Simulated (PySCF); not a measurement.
## Vertical excitation energies

C4H7NOSi.
Cartesian coordinates in Å at the PBE0-D3(BJ)/def2-SVP level; atoms count from 1:
```
atom  x, y, z in Å
C1     3.0686    0.9285    0.4639
C2     2.3094    0.0265    1.0890
O3     0.9667   -0.0945    1.0067
Si4   -0.0950    0.8536    0.1174
C5    -1.7711    0.0874    0.5408
C6    -2.8660    0.7656   -0.1196
N7    -3.7153    1.3313   -0.6674
H8     4.1486    0.9206    0.6145
H9     2.6554    1.6898   -0.2044
H10    2.7421   -0.7282    1.7542
H11   -0.0382    2.2744    0.5588
H12    0.1849    0.7422   -1.3407
H13   -1.7551   -0.9757    0.2505
H14   -1.9053    0.1275    1.6340
```

Method used: TDDFT CAM-B3LYP/def2-SVPD, vertical, gas phase, core orbitals frozen in the response (PySCF 2.14.0, density-fitted response routines).

Q: What does the calculation give for the low-lying excited states?

A: 

| state | λ (nm) | E (eV) | f | \|μ\| (D) | symmetry | main configurations (H = HOMO, L = LUMO) |
| --- | --- | --- | --- | --- | --- | --- |
| S1 | 189.0 | 6.56 | 0.015 | 0.79 | A″ | H→L+1 (91%) |
| S2 | 178.9 | 6.93 | 0.0003 | 0.11 | – | H→L (64%), H→L+3 (20%), H→L+7 (9%) |
| S3 | 176.4 | 7.03 | 0.306 | 3.39 | A′ | H→L+2 (94%) |
| S4 | 171.8 | 7.22 | 0.025 | 0.96 | A″ | H→L+3 (60%), H→L (18%), H→L+6 (9%) |
| S5 | 166.1 | 7.46 | 0.0057 | 0.45 | A″ | H→L+4 (70%), H→L+3 (8%) |
| S6 | 165.8 | 7.48 | 0.0009 | 0.18 | – | H-1→L+5 (57%) |
| S7 | 159.6 | 7.77 | 0.0076 | 0.51 | A′ | H-2→L+5 (24%), H-1→L+1 (21%), H-1→L+3 (14%) |
| S8 | 157.0 | 7.90 | 0.0002 | 0.08 | – | H-2→L+3 (22%), H-2→L+6 (20%), H-1→L+5 (12%) |
| S9 | 151.9 | 8.16 | 0.011 | 0.59 | A″ | H→L+6 (55%), H→L+8 (28%) |
| S10 | 151.1 | 8.21 | 0.022 | 0.84 | A′ | H-1→L (59%), H-1→L+6 (9%), H-1→L+1 (8%) |

Triplets (Tamm–Dancoff): T1 4.31 eV, H→L+2 (89%); T2 6.22 eV, H-2→L+5 (27%), H-1→L+6 (14%), H-1→L+3 (13%); T3 6.39 eV, H→L+1 (90%); T4 6.77 eV, H-1→L+5 (41%), H-2→L+6 (10%).

The lowest singlet comes at 189 nm (633 kJ/mol) in the vacuum ultraviolet; it is weak; its leading configuration is HOMO→LUMO+1 (91%). The strongest level in the table is S3 at 7.03 eV (176 nm, f = 0.306). Löwdin shares by element: HOMO carbon 64% or more, oxygen 22%; LUMO carbon 32% or more, silicon 25%, hydrogen 9% or more (atoms not listed hold the other 34%). Orbital energies (eV): HOMO-3 -11.37, HOMO-2 -10.98, HOMO-1 -10.45, HOMO -8.71, LUMO 0.85, LUMO+1 0.99, LUMO+2 1.25. The oscillator strengths of these states sum to 0.394; summed over the whole spectrum of an exact calculation they would give the number of electrons, 60 (Thomas–Reiche–Kuhn). The listed states span 1.65 eV, and the widest gap between neighbours is 0.37 eV (S1 to S2). The vertical ionisation energy (ΔSCF) is 9.60 eV, 1.39 eV above S10. Symmetry labels in Cs follow from the direction of the transition dipole and are given only for states with f of 0.002 or more. Only the lowest 10 singlets were computed, as vertical energies without vibronic structure.

Hardware: an Arm Neoverse N1 with one thread, no GPU, shared host. Cost: 2.2 min of wall time, 1.1 GiB resident at most.

One conformer stands for the species.
